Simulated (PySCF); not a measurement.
Ge, charge +1, doublet (a state made from the parent by changing its charge; the spin is typed, not shown lowest).

Input for PySCF:
```python
from pyscf import gto, scf, dft

mol = gto.M(
    atom='''
Ge    0.000000    0.000000    0.000000
''',
    basis='def2-sv(p)',
    charge=1,
    spin=1,
    verbose=4,
)

mf = dft.UKS(mol)
mf.xc = 'b3lyp'
mf.kernel()
```

Problem. What does this run give for the HOMO energy, <S^2>, number of basis functions, total energy?

Solution. 
- HOMO energy: -12.59 eV
- <S^2>: 0.752
- number of basis functions: 32
- total energy: -2076.4137 Eh

These values belong to the state on which the SCF converged, which isn't shown to be the lowest.
